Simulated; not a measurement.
`[OH][GeH]1[BH][O]1` + H₂ → `[BH]1[O][GeH2]1` + H₂O at 298.15 K and 1 bar (hydrogenolysis of a Ge–O bond).

Gas-phase electronic energies from the program, PBE0-D4/def2-TZVP geometries. CBS: MP2 limit from def2 TZ/QZ plus the TZ coupled-cluster correction, frozen cores. This one scheme is used for every species. For Ge outer-core shells are correlated without core-valence functions, which leaves a few kJ/mol of doubt a bond. Scalar relativity is left out up to krypton. One conformer a species, not always the lowest.

```tsv
species	CCSD(T)/CBS energy (Eh)	H − E (kJ/mol)	S (J/(mol·K))
`[OH][GeH]1[BH][O]1`	-2253.09313	114.7	315.1
H₂	-1.17544	35.1	130.4
`[BH]1[O][GeH2]1`	-2177.88385	94.4	281.3
H₂O	-76.37941	66.4	188.7
```

H − E and S are ideal-gas, rigid-rotor, harmonic terms from PBE0-D4/def2-TZVP, for one conformer and one mirror image of each species. The MP2-based limit puts H₂ 0.8 mEh under its directly extrapolated value; such offsets cancel only in part. 1 Eh = 2625.50 kJ/mol, R = 8.31446 J/(mol·K).

Q: By hand: ΔE, ΔH, ΔS and ΔG.

A: ΔE = (-2177.88385) + (-76.37941) − (-2253.09313) − (-1.17544) = 0.00531 Eh = 13.9 kJ/mol. Δ(H − E) = 94.4 + 66.4 − 114.7 − 35.1 = 11.0, so ΔH = 24.9 kJ/mol. ΔS = 281.3 + 188.7 − 315.1 − 130.4 = 24.5 J/(mol·K). ΔG = 24.9 − 298.15 × (24.5)/1000 = 17.6 kJ/mol.

Q: By hand: the equilibrium constant, and the temperature at which ΔG would vanish if ΔH and ΔS stayed fixed.

A: log₁₀ K = −ΔG/(RT ln 10) = -3.1. ΔG = 0 at ΔH/ΔS = 1016 K.

ΔH outweighs TΔS. A doubt of 5 kJ/mol in ΔE shifts log₁₀ K by 0.9 here. Other conformers and mirror images would add mixing entropy, several J/(mol·K) or more a flexible species. These are equilibria of isolated gas molecules and say nothing of rates. Largest T1 diagnostic: 0.017 (customary marks: 0.02 for closed shells, 0.045 for open ones).

Wall times of runs on species here (2 to 7 atoms): PBE0-D4/def2-TZVP relaxation (4 runs), 0.15 to 34 s each; PBE0-D4/def2-TZVP vibrational analysis (4 runs), 0.15 to 87 s each. They ran on 2 threads of AMD EPYC 7B13 or Arm Neoverse V2 (where recorded). Some hosts were shared with other jobs. The program was a development build.
